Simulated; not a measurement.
A geometry optimisation was started from the structure below. Cl3Li3, start arrangement: trigonal prism, atoms in the order Li-Cl-Li-Cl-Li-Cl.

```xyz
6

Li     1.3085     0.0000     1.1332
Cl     1.3085     0.0000    -1.1332
Li    -0.6543     1.1332     1.1332
Cl    -0.6543     1.1332    -1.1332
Li    -0.6543    -1.1332     1.1332
Cl    -0.6543    -1.1332    -1.1332
```
Charge 0, spin multiplicity 1.

**Question.** Where does a relaxation with PBE0-D3(BJ)/def2-TZVP, restricted take it?

**Answer.** After 39 energy evaluations the energy has fallen by 13.67 eV and the atoms rearrange to a network that is planar, 6 bonds (3 Cl with 2 neighbours, 3 Li with 2 neighbours). Against the start: No longer counted as bonds: Li1–Li3 (2.27 → 3.32 Å), Li1–Li5 (2.27 → 3.32 Å), Cl2–Cl4 (2.27 → 4.09 Å), Cl2–Cl6 (2.27 → 4.09 Å), Li3–Li5 (2.27 → 3.32 Å), Cl4–Cl6 (2.27 → 4.09 Å). Newly counted as bonds: Li1–Cl6 (3.21 → 2.17 Å), Cl2–Li3 (3.21 → 2.17 Å), Cl4–Li5 (3.21 → 2.17 Å). The end point (D3h): minimum.

Final geometry:
Bonds (Å): Li1–Cl2 2.172, Li1–Cl6 2.172, Cl2–Li3 2.172, Li3–Cl4 2.172, Cl4–Li5 2.172, Li5–Cl6 2.172; angles (°): Cl2–Li1–Cl6 140.5, Li1–Cl2–Li3 99.5, Cl2–Li3–Cl4 140.5, Li3–Cl4–Li5 99.5, Cl4–Li5–Cl6 140.5, Li1–Cl6–Li5 99.5.

Bonds are judged by distance (1.2 times the sum of covalent radii, 1.32 for bridging hydrogen, 1.5 where pieces are held stiffly; atoms across a flat four-ring of two O, N, S or halogen bridges, and doubly bridged s-block atoms, are not joined).
